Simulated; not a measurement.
Reactions of C2H15GeNSi3 (`C[SiH](C)[N]([GeH3])[SiH2][SiH3]`).

Program: an electronic-structure code. Geometries: PBE0-D4/def2-TZVP. ΔE: electronic, gas phase. CBS: MP2 limit from def2 TZ/QZ plus the TZ coupled-cluster correction, frozen cores. This one scheme is used for every species, atoms too. For atomizations the MP2-based limit and the directly extrapolated one differ by several kJ/mol either way, and by 10 to 25 for some Ge, Se and Sn compounds, so smaller differences from it don't rank the levels. Functionals use def2-TZVPP. Open shells (•) are unrestricted, without spin–orbit coupling. Spin–orbit coupling would lower the free atoms: a little for C, Si; clearly for Ge. Bonds to Br, Ge are less sure, by a few kJ/mol each and by 10 to 20 or more in all where they break to atoms, as the def2 sets lack core-valence functions. Scalar relativity is left out up to krypton. One conformer a species, not always the lowest.

```
                                                                                                           reaction  CCSD/CBS(def2) (kcal/mol)  HF/CBS(def2) (kcal/mol)  PBE-D4 (kcal/mol)
                               `C[SiH](C)[N]([GeH3])[SiH2][SiH3]` + `BN` → `BN[SiH](C)C` + `[SiH3][SiH2][NH][GeH3]`                        5.2                      0.9                6.2
                                   `C[SiH](C)[N]([GeH3])[SiH2][SiH3]` + HCl → `C[SiH](C)[N]([GeH3])[SiH2]Cl` + SiH₄                      -28.5                    -32.9              -24.3
               `C[SiH](C)[N]([GeH3])[SiH2][SiH3]` + `BN[SiH2]C` → `BN([SiH2]C)[SiH](C)C` + `[SiH3][SiH2][NH][GeH3]`                        4.2                      2.6                4.5
                     `C[SiH](C)[N]([GeH3])[SiH2][SiH3]` + `O[SiH3]` → `C[SiH](C)O[SiH3]` + `[SiH3][SiH2][NH][GeH3]`                      -12.2                    -19.7               -9.7
                                               `C[SiH](C)[N]([GeH3])[SiH2][SiH3]` → 2 C• + Ge• + 15 H• + N• + 3 Si•                     1734.7                   1313.8             1746.0
                               `C[SiH](C)[N]([GeH3])[SiH2][SiH3]` + `BO` → `BO[SiH](C)C` + `[SiH3][SiH2][NH][GeH3]`                       -6.5                    -13.5               -4.1
                                `C[SiH](C)[N]([GeH3])[SiH2][SiH3]` + HBr → `C[SiH](C)Br` + `[SiH3][SiH2][NH][GeH3]`                       -9.3                    -14.1               -9.0
`C[SiH](C)[N]([GeH3])[SiH2][SiH3]` + `C[SiH2][NH][GeH3]` → `C[SiH2][N]([GeH3])[SiH](C)C` + `[SiH3][SiH2][NH][GeH3]`                       -0.2                     -0.8                0.1
                                    `C[SiH](C)[N]([GeH3])[SiH2][SiH3]` + CH₄ → `C[SiH2][N]([GeH3])[SiH](C)C` + SiH₄                       -0.9                     -3.5                3.0
                                           `C[SiH](C)[N]([GeH3])[SiH2][SiH3]` → `C[Si]C` + `[SiH3][SiH2][NH][GeH3]`                       71.9                     66.1               70.5
```

**Question.** Give the CCSD(T)/CBS values in the same order. (Best estimate.)

**Answer.** Computed: 6.1, -28.0, 4.5, -10.8, 1753.4, -5.2, -8.3, -0.1, -0.4, 73.2 kcal/mol.

Largest T1 diagnostic: 0.014, for `BO`.

Wall-clock times of runs on species here (2 to 22 atoms): PBE-D4/def2-TZVPP single point (19 runs), 0.25 to 9.5 s each on 2 to 4 threads, plus one NVIDIA H100 GPU for 5 of the runs; PBE0-D4/def2-TZVPP single point (19 runs), 0.2 to 9.5 s each on 2 to 4 threads, plus one NVIDIA H100 GPU for 5 of the runs; PBE0-D4/def2-TZVP relaxation (19 runs), 0.65 s to 2.1 min each on 2 to 4 threads, plus one NVIDIA H100 GPU for 5 of the runs; CCSD(T)/def2-TZVPP single point (19 runs), 0.25 s to 12 min each on 2 to 4 threads, plus one NVIDIA H100 GPU for 6 of the runs; PBE0-D4/def2-TZVP vibrational analysis (13 runs), 1.5 s to 3.8 min each on 2 to 4 threads. They ran on various AMD EPYC, Arm Neoverse and Intel Xeon processors (where recorded). Some hosts and some GPUs were shared, and the program was a development build.
